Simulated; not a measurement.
`[CH2][Si](O)(O)Cl` radical. Total charge 0; spin multiplicity 2. The geometry is a stationary point of PBE0-D4/def2-TZVP. It is one conformer, not always the lowest.

```xyz
9

C    -1.467    0.343    0.322
Si    0.234   -0.184   -0.064
O     0.903   -0.837    1.265
O     1.199    1.036   -0.565
Cl    0.146   -1.580   -1.585
H    -1.693    1.354    0.646
H    -2.317   -0.327    0.250
H     1.829   -1.082    1.224
H     1.166    1.276   -1.493
```

(1) What is the dipole moment at r2SCAN/def2-TZVPP? (Best estimate.)

(2) And with PBE, B3LYP, ωB97M-V? (Best estimate.)

(3) Give the Mulliken charges with r2SCAN, B3LYP, ωB97M-V in def2-TZVPP. (Estimate.)

Results:

(1) Computed: 1.10 D, with components (0.15, 0.98, -0.47) D in this frame, pointing from negative to positive charge.

(2) The calculation gave: PBE 1.06 D, B3LYP 1.09 D, ωB97M-V 1.09 D.

(3) The program gave:
```tsv
atom	r2SCAN	B3LYP	ωB97M-V
C1	-0.32	-0.34	-0.39
Si2	0.77	0.74	0.70
O3	-0.40	-0.38	-0.36
O4	-0.40	-0.38	-0.36
Cl5	-0.28	-0.28	-0.24
H6	0.11	0.12	0.14
H7	0.10	0.12	0.14
H8	0.21	0.20	0.19
H9	0.21	0.19	0.18
```

B3LYP here is the variant with VWN-RPA as its local correlation; programs differ in this.

Wall times of runs on this molecule (9 atoms): PBE0-D4/def2-TZVPP single point, 7 s on 2 threads; PBE0-D4/def2-TZVP relaxation, 20 s on one NVIDIA H100 GPU, with 2 threads; wB97M-V/def2-TZVPP single point, 20 s on 2 threads. The processor was AMD EPYC 7R13. The hosts and some GPUs were shared, and the program was a development build.
